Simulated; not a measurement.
All-electron atom: Li2+ in 1s1. All-electron calculation, non-relativistic Kohn-Sham, BLYP, spin-polarised, spherical densities, point nucleus; open shells are filled with parallel spins first. Program: a radial shooting solver on a logarithmic mesh with Libxc functionals.

Normalised radial functions P(r) = r R(r), r in bohr:

```
   r/bohr * 1s up (the largest magnitude, 1.27, reaches the edge; | marks zero)
  0.02275 |         *
  0.02445 |         *
  0.02649 |          *
  0.02846 |           *
  0.03083 |            *
  0.03314 |             *
   0.0359 |              *
  0.03858 |               *
  0.04179 |                *
  0.04491 |                 *
  0.04865 |                  *
  0.05228 |                   *
  0.05664 |                     *
  0.06086 |                      *
  0.06593 |                        *
  0.07085 |                         *
  0.07676 |                           *
  0.08249 |                            *
  0.08864 |                              *
  0.09603 |                                *
   0.1032 |                                 *
   0.1118 |                                   *
   0.1201 |                                     *
   0.1301 |                                       *
   0.1399 |                                         *
   0.1515 |                                          *
   0.1628 |                                            *
   0.1764 |                                              *
   0.1895 |                                               *
   0.2053 |                                                 *
   0.2207 |                                                  *
    0.239 |                                                   *
   0.2569 |                                                    *
   0.2783 |                                                     *
   0.2991 |                                                      *
    0.324 |                                                      *
   0.3482 |                                                      *
   0.3771 |                                                      *
   0.4053 |                                                     *
   0.4356 |                                                    *
   0.4718 |                                                  *
   0.5071 |                                                 *
   0.5493 |                                              *
   0.5903 |                                            *
   0.6395 |                                         *
   0.6872 |                                      *
   0.7444 |                                   *
      0.8 |                                *
   0.8667 |                            *
   0.9314 |                         *
    1.009 |                     *
    1.084 |                  *
    1.175 |               *
    1.262 |            *
    1.367 |          *
    1.469 |       *
    1.592 |     *
    1.711 |    *
    1.853 |   *
    1.991 |  *
```

1s up: eigenvalue -103.60 eV, 0 radial nodes, <r> = 0.504 bohr, 90 % of the charge inside 0.898 bohr.

The calculation behind this needed 0.05 s (wall time) on one thread (processor not recorded).
